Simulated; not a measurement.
Values are calculated unless marked as measured or tabulated.
The bohrium ion Bh+, 106 electrons, occupied as [Rn] 5f14 6d3 7s2 7p1 (not the ground configuration).

Code: a radial shooting solver on a logarithmic mesh with Libxc functionals. Model: Dirac Kohn-Sham, BLYP, spin-unpolarised, spherical densities, finite nucleus; open shells are shared between the two j in proportion to 2j + 1; Fermi nuclear charge, rms radius 5.97 fm (estimated from 0.836 A^(1/3) + 0.57 fm).

Energy parts (eV):
part                       energy
total                 -1137265.86
kinetic                1547434.19
electron-nucleus      -3077916.61
Hartree                 410681.97
exchange-correlation    -17465.42

Orbitals (lengths in bohr, moments of r in powers of bohr; <r^-3> diverges for s and p1/2; r(max) is where P^2 peaks; r(90%) holds 90 % of the orbital's charge):
| orbital | occ. | eigenvalue (eV) | <r^-3> | r(max) | r(90%) | <r> | small-component weight |
|---|---|---|---|---|---|---|---|
| 1s1/2 | 2 | -169272.0 | - | 0.005945 | 0.0202 | 0.01070 | 1.83e-01 |
| 2s1/2 | 2 | -33649.05 | - | 0.03779 | 0.0706 | 0.04394 | 4.47e-02 |
| 2p1/2 | 2 | -32710.24 | - | 0.02538 | 0.0600 | 0.03454 | 4.52e-02 |
| 2p3/2 | 4 | -24318.03 | 62100 | 0.03651 | 0.0767 | 0.04705 | 3.52e-02 |
| 3s1/2 | 2 | -8900.220 | - | 0.1081 | 0.172 | 0.1157 | 1.56e-02 |
| 3p1/2 | 2 | -8448.489 | - | 0.09875 | 0.164 | 0.1074 | 1.57e-02 |
| 3p3/2 | 4 | -6440.946 | 16500 | 0.1204 | 0.195 | 0.1297 | 1.27e-02 |
| 3d3/2 | 4 | -5731.969 | 2981 | 0.09141 | 0.173 | 0.1108 | 1.26e-02 |
| 3d5/2 | 6 | -5369.578 | 2063 | 0.09684 | 0.181 | 0.1171 | 1.20e-02 |
| 4s1/2 | 2 | -2477.564 | - | 0.2393 | 0.357 | 0.2487 | 6.01e-03 |
| 4p1/2 | 2 | -2260.435 | - | 0.2338 | 0.355 | 0.2446 | 5.92e-03 |
| 4p3/2 | 4 | -1699.286 | 4726 | 0.2740 | 0.412 | 0.2860 | 4.79e-03 |
| 4d3/2 | 4 | -1359.465 | 827.4 | 0.2601 | 0.411 | 0.2780 | 4.56e-03 |
| 4d5/2 | 6 | -1264.587 | 553.5 | 0.2707 | 0.426 | 0.2894 | 4.32e-03 |
| 4f5/2 | 6 | -817.3161 | 148.0 | 0.2230 | 0.412 | 0.2696 | 3.97e-03 |
| 4f7/2 | 8 | -789.9667 | 135.3 | 0.2275 | 0.419 | 0.2749 | 3.86e-03 |
| 5s1/2 | 2 | -616.6377 | - | 0.4804 | 0.700 | 0.4972 | 2.20e-03 |
| 5p1/2 | 2 | -522.4628 | - | 0.4866 | 0.721 | 0.5078 | 2.09e-03 |
| 5p3/2 | 4 | -368.0692 | 1291 | 0.5640 | 0.840 | 0.5919 | 1.64e-03 |
| 5d3/2 | 4 | -230.6327 | 199.8 | 0.5882 | 0.917 | 0.6345 | 1.40e-03 |
| 5d5/2 | 6 | -208.2766 | 130.6 | 0.6112 | 0.957 | 0.6613 | 1.31e-03 |
| 6s1/2 | 2 | -109.7052 | - | 0.9780 | 1.49 | 1.054 | 5.90e-04 |
| 6p1/2 | 2 | -78.5229 | - | 1.039 | 1.63 | 1.143 | 5.00e-04 |
| 5f5/2 | 6 | -50.8715 | 23.11 | 0.6806 | 1.26 | 0.8201 | 8.57e-04 |
| 6p3/2 | 4 | -50.4887 | 217.9 | 1.242 | 1.99 | 1.389 | 3.39e-04 |
| 5f7/2 | 8 | -46.7771 | 20.60 | 0.6947 | 1.30 | 0.8419 | 8.19e-04 |
| 6d3/2 | 1.2 | -16.6979 | 18.79 | 1.561 | 2.88 | 1.908 | 1.74e-04 |
| 7s1/2 | 2 | -16.6733 | - | 2.318 | 3.78 | 2.625 | 9.46e-05 |
| 6d5/2 | 1.8 | -14.6824 | 11.46 | 1.654 | 3.08 | 2.037 | 1.52e-04 |
| 7p1/2 | 0.333333 | -10.4179 | - | 2.726 | 4.63 | 3.169 | 6.31e-05 |
| 7p3/2 | 0.666667 | -7.5546 | 22.06 | 3.385 | 5.70 | 3.912 | 4.14e-05 |

The highest occupied level is 7p3/2 at -7.555 eV. The density falls to 0.001 e/bohr^3 at r = 4.71 bohr. Summed over all electrons, <r^2> = 80.51 bohr^2, which gives a Langevin (diamagnetic) susceptibility term of -63.8 x 10^-6 cm^3/mol. The electron density at the nucleus is 2.245e+07 e/bohr^3.

Time and hardware: the calculation behind this needed 0.2 s of wall time on one thread (processor not recorded).
